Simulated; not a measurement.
Computed with an electronic-structure code on PBE0-D4/def2-TZVP structures; ΔE is electronic, products minus reactants. CCSD(T)/CBS is the MP2 limit (def2-TZVPP, def2-QZVPP) plus CCSD(T) − MP2 in def2-TZVPP, frozen cores. Functionals use def2-TZVPP. Each species was taken in one conformer, which may not be the lowest.

Consider the ligand exchange at the Si–C bond: `C[SiH2]C(F)S` + `[SiH3]S` → `C[SiH2]S[SiH3]` + `FCS`.

| level | ΔE (kcal/mol) |
| --- | --- |
| ωB97M-V | -18.6 |
| HF/def2-SVP | -20.5 |
| MP2/def2-SVP | -18.7 |
| HF/def2-TZVPP | -21.2 |

(1) What does CCSD(T)/CBS give? (Best estimate.)

Largest T1 diagnostic among the species: 0.012.

## Answers

(1) Computed: -19.2 kcal/mol. The listed levels differ from it by 0.6, -1.3, 0.5, -2.0 kcal/mol.

From r2SCAN to r2SCAN0 (25 % exact exchange), in def2-TZVPP and without D4, ΔE moves by −0.8 kcal/mol. In def2-TZVPP, CCSD(T) changes the Hartree–Fock value by +2.4 kcal/mol (the triples alone add +0.2 kcal/mol) and MP2 changes it by +1.0 kcal/mol. At CCSD(T), def2-SVP lies +1.7 kcal/mol from the extrapolated value and def2-TZVPP +0.4 kcal/mol.

CCSD(T)/CBS has its own doubt, a few kJ/mol and more with outer-core shells, so smaller differences from it don't rank the levels.

Wall-clock times of runs on species here (6 to 12 atoms): CCSD(T)/def2-SVP single point (4 runs), 0.45 to 8 s each; PBE0-D4/def2-TZVP vibrational analysis (4 runs), 28 s to 3.7 min each. They ran on 2 to 4 threads of AMD EPYC 9R45 or Arm Neoverse V1 (where recorded). Some hosts were shared, so the times are rough. The program was a development build.
